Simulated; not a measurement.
One start relaxed at several levels (unnamed code in def2-TZVP; correlated levels with the program's default frozen cores; the program runs unrestricted): [Zn(SH)]+, multiplicity 3.

```xyz
3

Zn    -0.9062    -0.9866    -0.7739
S     -0.0014     0.8028    -0.0177
H      0.9076     0.1838     0.7916
```
Charge +1, spin multiplicity 3.

MP2 started from a stationary point reached with r2SCANh/def2-TZVP; CCSD(T) started from a stationary point reached with r2SCANh/def2-TZVP. Bonds are judged by distance (1.2 times the sum of covalent radii, 1.32 for bridging hydrogen, 1.5 where pieces are held stiffly; atoms across a flat four-ring of two O, N, S or halogen bridges, and doubly bridged s-block atoms, are not joined).

The multiplicity alone is fixed; the levels may sit in different spatial states.

| level | first stationary point | lowering from it (kcal/mol) | final structure | point group | S–Zn bonds (Å) | S–H bonds (Å) | lowest mode (cm⁻¹) | rough cost (core-s, shared machine) |
|---|---|---|---|---|---|---|---|---|
| r2SCANh | minimum | 0.0 | same bonds | Cs | 2.516 | 1.352 | 212 | 90 |
| CAM-B3LYP | minimum | 0.0 | same bonds | Cs | 2.543 | 1.352 | 206 | 90 |
| MP2 | minimum | 0.0 | same bonds | Cs | 2.523 | 1.349 | 213 | 100 (from a pre-relaxed start) |
| CCSD(T) | minimum | 0.0 | same bonds | Cs | (withheld) | (withheld) | (withheld) | 4000 (from a pre-relaxed start) |

Problem. Estimate the withheld CCSD(T) entries.

Solution. 
- CCSD(T), S–Zn bonds (Å): 2.547
- CCSD(T), S–H bonds (Å): 1.355
- CCSD(T), lowest mode (cm⁻¹): 211

r2SCANh: At this level the state lies 20.9 kcal/mol above the end found at multiplicity 1.
r2SCANh, CAM-B3LYP: At the end point <S²> = 2.01.
CAM-B3LYP: At this level the state lies 20.8 kcal/mol above the end found at multiplicity 1.
MP2: At this level the state lies 27.2 kcal/mol above the end found at multiplicity 1.
MP2, CCSD(T): At the end point <S²> of the reference = 2.02.
MP2, CCSD(T): Frozen core orbitals: 10, fewer than the noble-gas cores hold.
CCSD(T): At this level the state lies 25.3 kcal/mol above the end found at multiplicity 1.
